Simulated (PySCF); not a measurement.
The same groups moved round the core (silole methyl). All species are isolated molecules in the gas phase. Strings in code marks are SMILES.

Computed with PySCF with PBE0-D3(BJ)/def2-TZVP. Excitations are Tamm–Dancoff values on a coarser integration grid. The basis has no diffuse functions, so Rydberg states are missing or too high.

| species | S1 excitation (TDA) (eV) | HOMO–LUMO gap (eV) | dipole moment (D) | HOMO (eV) |
|---|---|---|---|---|
| `C1[SiH2]C(=CC=1)C` | 4.54 | 5.15 | 0.69 | -6.52 |
| `CC1=C[SiH2]C=C1` | 4.69 | (withheld) | 1.21 | (withheld) |
| `C[SiH]1C=CC=C1` | (withheld) | 5.26 | 0.62 | -6.68 |

What belongs in the gaps?


- `CC1=C[SiH2]C=C1`, HOMO–LUMO gap (eV): 5.32
- `CC1=C[SiH2]C=C1`, HOMO (eV): -6.67
- `C[SiH]1C=CC=C1`, S1 excitation (TDA) (eV): 4.68
